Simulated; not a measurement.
`O=C=[N][GeH]([F])[Cl]` + `N#[C][GeH3]` → `N#[C][GeH]([F])[Cl]` + `O=C=[N][GeH3]`  (redistribution)

Isolated molecules relaxed with PBE0-D4/def2-TZVP; ΔE leaves out vibrations. CCSD(T)/CBS adds triple-zeta CCSD(T) − MP2 to the extrapolated MP2 energy (def2 sets, frozen cores). Functionals use def2-TZVPP. B3LYP here is the variant with VWN-RPA as its local correlation; programs differ in this. HSE06 is defined as in plane-wave codes. For Ge outer-core shells are correlated without core-valence functions, which leaves a few kJ/mol of doubt a bond. Scalar relativity is left out up to krypton. One conformer a species, not always the lowest.

`O=C=[N][GeH]([F])[Cl]`:

Cartesian coordinates in Å:
```
O -2.676 1.080 0.448
C -1.653 0.549 0.571
N -0.615 -0.028 0.778
Ge 0.911 -0.385 -0.117
F 1.886 1.029 -0.017
Cl 0.499 -0.692 -2.176
H 1.649 -1.553 0.513
```

`N#[C][GeH3]`:

Cartesian coordinates in Å:
```
N -0.485 0.148 -2.411
C -0.259 0.079 -1.284
Ge 0.120 -0.037 0.598
H 0.314 1.393 1.101
H 1.393 -0.870 0.744
H -1.083 -0.714 1.252
```

`N#[C][GeH]([F])[Cl]`:

Cartesian coordinates in Å:
```
N -0.406 1.419 -2.046
C -0.249 0.783 -1.100
Ge 0.029 -0.219 0.506
F -1.170 -1.448 0.493
Cl 1.917 -1.157 0.382
H -0.121 0.622 1.765
```

`O=C=[N][GeH3]`:

Cartesian coordinates in Å:
```
O 2.754 -0.530 0.948
C 1.780 -0.166 0.419
N 0.825 0.254 -0.170
Ge -1.001 0.129 -0.274
H -1.418 1.090 -1.388
H -1.583 0.547 1.082
H -1.357 -1.323 -0.616
```

| level | ΔE (kJ/mol) | difference from CCSD(T)/CBS |
| --- | --- | --- |
| LDA (SPW92) | 29.7 | 1.2 |
| revPBE-D4 | 27.3 | -1.2 |
| BLYP-D4 | 26.4 | -2.1 |
| r2SCAN-D4 | 29.1 | 0.6 |
| B97M-V | 26.6 | -1.9 |
| PBE0-D4 | 28.0 | -0.5 |
| B3LYP-D4 | 27.0 | -1.5 |
| r2SCANh-D4 | 29.2 | 0.7 |
| HSE06-D4 | 28.0 | -0.5 |
| BHLYP-D4 | 27.6 | -0.9 |
| CAM-B3LYP-D4 | 27.5 | -1.0 |
| ωB97M-V | 28.1 | -0.4 |
| B2PLYP | 25.9 | -2.6 |
| PBE-QIDH | 27.5 | -1.0 |
| PBE | 26.4 | -2.1 |
| revPBE | 25.3 | -3.2 |
| BLYP | 24.6 | -3.9 |
| r2SCAN | 28.9 | 0.4 |
| PBE0 | 27.2 | -1.3 |
| B3LYP | 25.6 | -2.9 |
| r2SCANh | 28.9 | 0.4 |
| r2SCAN0 | 29.1 | 0.6 |
| HSE06 | 27.2 | -1.3 |
| BHLYP | 26.5 | -2.0 |
| CAM-B3LYP | 26.6 | -1.9 |
| RPA@PBE/def2-TZVPP | 24.5 | -4.0 |
| MP2/def2-SVP | 25.8 | -2.7 |
| CCSD/def2-SVP | 26.0 | -2.5 |
| CCSD(T)/def2-SVP | 26.0 | -2.5 |
| HF/def2-TZVPP | 26.6 | -1.9 |
| MP2/def2-TZVPP | 26.6 | -1.9 |
| SCS-MP2/def2-TZVPP | 24.9 | -3.6 |
| CCSD/def2-TZVPP | 26.8 | -1.7 |
| CCSD(T)/def2-TZVPP | 27.0 | -1.5 |
| HF/def2-QZVPP | 26.6 | -1.9 |
| MP2/def2-QZVPP | 27.4 | -1.1 |
| SCS-MP2/def2-QZVPP | 25.5 | -3.0 |
| HF/CBS(def2) | 26.6 | -1.9 |
| MP2/CBS(def2) | 28.1 | -0.4 |
| CCSD/CBS(def2) | 28.2 | -0.3 |
| CCSD(T)/CBS | 28.5 | 0 |

Largest T1 diagnostic among the species: 0.015.

Leaving LDA and LC-ωPBE aside and taking each functional with its dispersion term where it has one, the values, not all of them listed here, spread over 3.5 kJ/mol, from B2PLYP to r2SCAN0-D4. LDA lies +3.3 kJ/mol from PBE without D4.

CCSD(T)/CBS has its own doubt, a few kJ/mol and more with outer-core shells, so smaller differences from it don't rank the levels.

Wall-clock times of runs on species here (6 to 7 atoms): BLYP-D4/def2-TZVPP single point (4 runs), 0.8 to 3.8 s each on 2 to 4 threads; PBE0-D4/def2-TZVPP single point (4 runs), 1 to 6 s each on 2 to 4 threads; B3LYP-D4/def2-TZVPP single point (4 runs), 1.3 to 8.6 s each on 2 to 4 threads; CCSD(T)/def2-SVP single point (4 runs), 1.2 to 12 s each on 2 to 4 threads; CCSD(T)/def2-QZVPP single point, 11 s on one NVIDIA H100 GPU, with 2 threads; PBE0-D4/def2-TZVP vibrational analysis (4 runs), 28 s to 3.6 min each on 2 to 4 threads. They ran on AMD EPYC 7R13 or Arm Neoverse V1 (where recorded). Some hosts and some GPUs were shared with other jobs. The program was a development build.
